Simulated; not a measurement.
Single points on SiHMe2(SiMe3) (C₅H₁₆Si₂).

```yaml
crystal:
  periodic: [false, false, false]
  atoms:
    - {symbol: Si, position_ang: [0.605776, 1.118158, 0.716703]}
    - {symbol: H, position_ang: [0.509203, 1.218972, 2.215199]}
    - {symbol: C, position_ang: [2.437513, 1.057278, 0.242246]}
    - {symbol: H, position_ang: [2.966861, 1.963834, 0.579631]}
    - {symbol: H, position_ang: [2.557984, 0.985532, -0.851651]}
    - {symbol: H, position_ang: [2.941762, 0.187170, 0.693217]}
    - {symbol: C, position_ang: [-0.196121, 2.660447, -0.033299]}
    - {symbol: H, position_ang: [-1.255200, 2.745909, 0.259581]}
    - {symbol: H, position_ang: [-0.153633, 2.630061, -1.134853]}
    - {symbol: H, position_ang: [0.318404, 3.577934, 0.297382]}
    - {symbol: Si, position_ang: [-0.503768, -0.828646, -0.005321]}
    - {symbol: C, position_ang: [-2.336163, -0.746382, 0.455144]}
    - {symbol: C, position_ang: [-0.347734, -0.966243, -1.887019]}
    - {symbol: C, position_ang: [0.272854, -2.358865, 0.789418]}
    - {symbol: H, position_ang: [-2.867027, -1.652101, 0.114684]}
    - {symbol: H, position_ang: [-2.829837, 0.123469, -0.008865]}
    - {symbol: H, position_ang: [-2.474198, -0.666944, 1.545954]}
    - {symbol: H, position_ang: [-0.795352, -0.096067, -2.395255]}
    - {symbol: H, position_ang: [0.707006, -1.032061, -2.201766]}
    - {symbol: H, position_ang: [-0.862761, -1.869424, -2.257470]}
    - {symbol: H, position_ang: [1.340469, -2.450842, 0.529840]}
    - {symbol: H, position_ang: [0.197765, -2.323263, 1.888667]}
    - {symbol: H, position_ang: [-0.233810, -3.277927, 0.447822]}
basis:
  gaussian: {orbitals: def2-TZVP, initial_orbitals: start.molden}
hamiltonian: {xc: {name: wB97M-V}}
scf: {omitted_lower_state_checks: [starts]}
output: {orbitals: {seedname: orbitals}}
```

The file start.molden holds the orbitals of an earlier run on this structure, at another level or in another basis.

```sh
$ dft run in.yaml --threads 4 --pin off --events-out ev --progress --plain --max-ram 8704MiB
```

Output, abridged:

```
Functional definition: wB97M-V
2108 factors; their error is unknown
635 factors; integrals over basis functions are off by at most 8.5e-6 eV
mean field evaluation 1: about -21200.6749 eV, gradient 1.3e1 eV
mean field evaluation 2: about -21200.8144 eV, gradient 1.6e-1 eV
mean field evaluation 4: about -21200.8362 eV, gradient 4.0e-4 eV
mean field -21200.83616449 eV, -779.1163586022 hartree, gradient 1.4e-5 eV, S^2 0.000000; 0 other end points of the search recorded, 0 dependent functions left out
reference -21200.83623380 eV, -779.1163611493 hartree; 37, 37 occupied and 288, 288 virtual orbitals, 2108 factors
Total energy: -21200.83623380 eV, -779.1163611493 hartree
Checks for a lower state left out: starts
```

It took 20 s on 4 threads of Arm Neoverse V2 on a shared host, peak host memory 1.6 GiB.

As the first input, with `gaussian: {orbitals: def2-SVP, initial_orbitals: start.molden}`, `hamiltonian: {xc: {name: LC-wPBE, parameters: {omega: 0.3/bohr}}}` (abridged; 2.7 s):

```
Functional definition: LC-wPBE
mean field -21184.53159714 eV, -778.5171768038 hartree, gradient 1.0e-5 eV, S^2 0.000000
Total energy: -21184.53159716 eV, -778.5171768044 hartree
Checks for a lower state left out: starts
```

As the first input, with `gaussian: {orbitals: def2-SVP, initial_orbitals: start.molden}`, `hamiltonian: {xc: {name: LC-wPBE, parameters: {omega: 0.2/bohr}}}` (abridged; 2.6 s):

```
Functional definition: LC-wPBE
mean field -21182.43506556 eV, -778.4401306893 hartree, gradient 1.2e-5 eV, S^2 0.000000
Total energy: -21182.43506560 eV, -778.4401306906 hartree
Checks for a lower state left out: starts
```

First input, but with `gaussian: {orbitals: def2-SVP, initial_orbitals: start.molden}`, `hamiltonian: {xc: {name: LC-wPBE, parameters: {omega: 0.1/bohr}}}` (abridged; 3.4 s):

```
Functional definition: LC-wPBE
mean field -21180.50256643 eV, -778.3691126561 hartree, gradient 8.2e-6 eV, S^2 0.000000
Total energy: -21180.50256660 eV, -778.3691126621 hartree
Checks for a lower state left out: starts
```

The first input with `gaussian: {orbitals: 6-31G}`, `hamiltonian: {xc: hf}` (abridged; 0.7 s):

```
Functional definition: HF
mean field -21126.37476913 eV, -776.3799527945 hartree, gradient 3.6e-5 eV, S^2 0.000000
Total energy: -21126.37476913 eV, -776.3799527945 hartree
Checks for a lower state left out: starts
```

First input, but with `gaussian: {orbitals: def2-SVP, initial_orbitals: start.molden}`, `hamiltonian: {xc: pbe, dispersion: d4}` (abridged; 2.2 s):

```
Functional definition: PBE
mean field -21177.77908266 eV, -778.2690264734 hartree, gradient 9.8e-6 eV, S^2 0.000000
Total energy: -21178.35767666 eV, -778.2902894110 hartree
Checks for a lower state left out: starts
```

As the first input, with `hamiltonian: {xc: pbe}`, `correlation: {method: rpa}` and without the key `output` (abridged; 13 s):

```
Functional definition: PBE
mean field -21189.41449717 eV, -778.6966200702 hartree, gradient 1.4e-6 eV, S^2 0.000000
15 core orbitals not correlated: weight in the atoms' cores, before any rotation towards them, 1.000 or more for the frozen orbitals, at most 0.000 for the correlated occupied ones
Total energy: -21184.42107298 eV, -778.5131151156 hartree
Checks for a lower state left out: starts
```

Geometry: r2SCAN-D4/def2-SVP.

Correlated methods freeze 15 core orbitals.
